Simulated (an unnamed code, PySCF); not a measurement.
Input for the unnamed code:
Unnamed-code input:
```yaml
crystal:
  periodic: [false, false, false]
  atoms:
    - {symbol: N, position_ang: [-0.00000000, -0.00000000, -0.69049269]}
    - {symbol: O, position_ang: [0.00000000, 0.00000000, 0.60418110]}
basis:
  gaussian:
    orbitals: def2-SVP
total_charge: -1
magnetization: {spin_polarized: false}
correlation: {method: ccsd_t, electrons: outside_noble_gas}
accuracy: high
```

**Question.** Give the equivalent PySCF input.

**Answer.** This is not unique; one that fits is 
```python
from pyscf import gto, scf, cc

mol = gto.Mole()
mol.atom = '''
    N    -0.000000   -0.000000   -0.690493
    O     0.000000    0.000000    0.604181
'''
mol.basis = 'def2-svp'
mol.charge = -1
mol.spin = 0
mol.verbose = 3
mol.build()

mf = scf.RHF(mol)
mf.kernel()

mycc = cc.CCSD(mf, frozen=2)
mycc.kernel()
et = mycc.ccsd_t()
print('E(CCSD(T)) = %.10f' % (mycc.e_tot + et))
```

Both were run: the unnamed code gave -129.383698 Eh and PySCF -129.383698 Eh, 0.000 mEh apart.
